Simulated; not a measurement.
A set of 12 reactions (ligand exchange), with CCSD(T)/CBS values in kJ/mol:

```json
{"reaction": "`[CH3][AlH][SiH2]Br` + `N=C=O` → `[CH3][AlH][N]=C=O` + `[SiH3]Br`", "ΔE": "-143.2"}
{"reaction": "`C[O][InH2]` + H₂Se → `[SeH][InH2]` + CH₃OH", "ΔE": "-85.0"}
{"reaction": "`F[SiH2]O[SiH2][SiH3]` + `O[SiH2]O` → `O[SiH2]O[SiH2][SiH3]` + `O[SiH2]F`", "ΔE": "-0.1"}
{"reaction": "`BC1=NCN1C` + `C[NH][GeH3]` → `B[N](C)[GeH3]` + `CN1C=NC1`", "ΔE": "-139.5"}
{"reaction": "`F[CH2][AlH][GeH3]` + `[OH][GeH2][F]` → `[F][GeH2][O][GeH3]` + `F[CH2][AlH2]`", "ΔE": "0.6"}
{"reaction": "`C[CH2][Sn][F]` + H–F → `[F][Sn][F]` + `CC`", "ΔE": "-150.0"}
{"reaction": "`N=C1OC([SiH3])O1` + `BNCC=C` → `BN([SiH3])CC=C` + `N=C1OCO1`", "ΔE": "-56.7"}
{"reaction": "`F[Si@H]1[GaH][C@@H]1[SiH3]` + `OC(F)F` → `FC(F)O[SiH3]` + `F[SiH]1[CH2][GaH]1`", "ΔE": "-51.1"}
{"reaction": "`C=N[SiH]([SiH3])Cl` + `C=N[SiH2]N` → `C=N[SiH2]N[SiH3]` + `C=N[SiH2]Cl`", "ΔE": "-55.5"}
{"reaction": "`FB([SiH3])[SeH]` + `[CH3][In]([NH2])[OH]` → `[CH3][In]([NH2])[O][SiH3]` + `FB[SeH]`", "ΔE": "-131.1"}
{"reaction": "`B[SiH2][SiH3]` + `CSS` → `CSS[SiH2][SiH3]` + BH₃", "ΔE": "-70.1"}
{"reaction": "`C=[CH][Al]([CH3])[SiH3]` + `N=C(O)F` → `O/C(F)=N/[SiH3]` + `C=[CH][AlH][CH3]`", "ΔE": "-40.1"}
```

Isolated molecules relaxed with PBE0-D4/def2-TZVP; ΔE leaves out vibrations. CCSD(T)/CBS is the MP2 limit (def2-TZVPP, def2-QZVPP) plus CCSD(T) − MP2 in def2-TZVPP, frozen cores. This one scheme is used for every species. DFT in def2-TZVPP. B3LYP here is the variant with VWN-RPA as its local correlation; programs differ in this. Elements past krypton have def2 core potentials. For Br, Ga, Ge, In, Se, Sn outer-core shells are correlated without core-valence functions, which leaves a few kJ/mol of doubt a bond. Scalar relativity is left out up to krypton. Each species was taken in one conformer, which may not be the lowest. Close contacts that the SMILES don't draw, and that count in the energies: Br···Al 2.67 Å in `[CH3][AlH][SiH2]Br`.

(1) Give the mean, mean absolute and largest difference (level minus CCSD(T)/CBS, kJ/mol) for: PBE-D4, PBE0-D4, B3LYP-D4, B2PLYP, PBE, r2SCAN, PBE0, SCS-MP2/def2-TZVPP, CCSD/def2-TZVPP, CCSD(T)/def2-TZVPP, SCS-MP2/def2-QZVPP, HF/CBS(def2), MP2/CBS(def2), CCSD/CBS(def2). (Estimate.)

The largest T1 diagnostic in the set is 0.018, for `N=C=O` (customary mark 0.02).

CCSD(T)/CBS is a level of theory with its own doubt, and the functionals carry their triple-zeta basis error, so these figures describe this set and don't rank the functionals.

Answers

(1) The calculation gave: 
| level | mean | mean absolute | largest |
| --- | --- | --- | --- |
| PBE-D4 | 12.4 | 13.6 | 31.1 |
| PBE0-D4 | 7.3 | 9.0 | 18.6 |
| B3LYP-D4 | -0.4 | 3.1 | -12.3 |
| B2PLYP | -2.9 | 4.8 | -14.9 |
| PBE | 12.5 | 14.7 | 27.5 |
| r2SCAN | 2.8 | 5.7 | -16.2 |
| PBE0 | 7.4 | 10.0 | 15.9 |
| SCS-MP2/def2-TZVPP | -6.7 | 7.0 | -15.1 |
| CCSD/def2-TZVPP | -1.6 | 3.2 | -7.5 |
| CCSD(T)/def2-TZVPP | 0.2 | 2.0 | 5.2 |
| SCS-MP2/def2-QZVPP | -7.1 | 7.4 | -15.1 |
| HF/CBS(def2) | -16.3 | 17.6 | -47.4 |
| MP2/CBS(def2) | -5.1 | 5.4 | -13.1 |
| CCSD/CBS(def2) | -1.8 | 2.3 | -7.4 |

Wall times of runs on species here (2 to 16 atoms): PBE-D4/def2-TZVPP single point (48 runs), 0.2 to 4.9 s each on 2 to 4 threads, plus one NVIDIA H100 GPU for one of the runs; PBE0-D4/def2-TZVPP single point (48 runs), 0.15 to 6.5 s each on 2 to 4 threads, plus one NVIDIA H100 GPU for one of the runs; CCSD(T)/def2-QZVPP single point (10 runs), 0.75 s to 4.8 min each on 2 to 4 threads, plus one NVIDIA H100 GPU for 2 of the runs; MP2/def2-QZVPP single point (38 runs), 3.4 to 42 s each on 2 to 4 threads, plus one NVIDIA H100 GPU for 2 of the runs; CCSD(T)/def2-TZVPP single point (48 runs), 0.25 s to 16 min each on 2 to 4 threads, plus one NVIDIA H100 GPU for 3 of the runs; PBE0-D4/def2-TZVP vibrational analysis (37 runs), 1.2 s to 4.4 min each on 2 to 4 threads, plus one NVIDIA H100 GPU for 2 of the runs. They ran on various AMD EPYC, Arm Neoverse and Intel Xeon processors (where recorded). Some hosts and some GPUs were shared with other jobs. The program was a development build.
